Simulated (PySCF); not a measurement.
## What settings do to a single point of Ac(CH3)3

The sound run of Ac(CH3)3 (singlet) uses PySCF 2.14.0, RKS PBE, Ac Stuttgart RSC 1997 with ECP60, C def2-SVP, H def2-SVP; non-relativistic Hamiltonian with scalar-relativistic core potentials where named; density fitting; no spin-orbit coupling, grid (50, 194), threshold 1e-8 Eh and 55 cycles, at the relaxed geometry:

```xyz
13

Ac    0.0000    0.0000   -1.2057
C     2.2257    0.0062    0.0394
H     3.1010    0.3070   -0.5847
H     2.1990    0.7063    0.9067
H     2.4560   -1.0047    0.4510
C    -1.1182    1.9244    0.0394
H    -1.8163    2.5320   -0.5847
H    -1.7111    1.5512    0.9067
H    -0.3579    2.6293    0.4510
C    -1.1075   -1.9306    0.0394
H    -1.2847   -2.8390   -0.5847
H    -0.4878   -2.2575    0.9067
H    -2.0981   -1.6246    0.4510
```

There Ac1 has a Mulliken charge of 0.65 e and the dipole about the centre of mass is 4.95 D. Each run below changes one thing and starts from free metal ions and neutral atoms unless it says otherwise; with 55 cycles, smearing, a level shift and second-order steps follow where DIIS fails, and their cycles count. Energy shifts count from the sound run. On f atoms grids over 110 angular points are at least (60, 302).

```json
{"change": "cycle limit 5", "outcome": "not converged", "cycles": "5", "energy shift (eV)": "–", "largest force component (eV/Å)": "–", "charge on Ac1 (e)": "–", "dipole about the centre of mass (D)": "–"}
{"change": "all coordinates × 1.05", "outcome": "converged", "cycles": "9", "energy shift (eV)": "0.57", "largest force component (eV/Å)": "1.44", "charge on Ac1 (e)": "0.72", "dipole about the centre of mass (D)": "5.61"}
{"change": "spin (2S) set to 12, limit 65 cycles", "outcome": "not converged", "cycles": "65", "energy shift (eV)": "–", "largest force component (eV/Å)": "–", "charge on Ac1 (e)": "–", "dipole about the centre of mass (D)": "–"}
{"change": "threshold 1e-05", "outcome": "converged", "cycles": "7", "energy shift (eV)": "0.0000", "largest force component (eV/Å)": "0.01", "charge on Ac1 (e)": "0.65", "dipole about the centre of mass (D)": "4.95"}
```

(1) How does the run with this change end: start from a density of up to 30 smeared cycles (not counted)?

Forces carry noise of the integration grid, about 0.01 to 0.03 eV/Å.

No frequency check is given that shows the relaxed geometry to be a minimum, and it was reached by following one of several unstable modes of a saddle point.

Results:

(1) outcome converged, cycles 8, energy shift (eV) 0.0000, largest force component (eV/Å) 0.01, charge on Ac1 (e) 0.65, dipole about the centre of mass (D) 4.95.

Timing: 7 timed runs behind this (inputs of 13 atoms; 2 unconverged or failed) lasted 4 s to 2.6 min of wall time each (median 11 s), on 4 threads of Arm Neoverse V1. The hosts were shared with other jobs, which can slow a run.
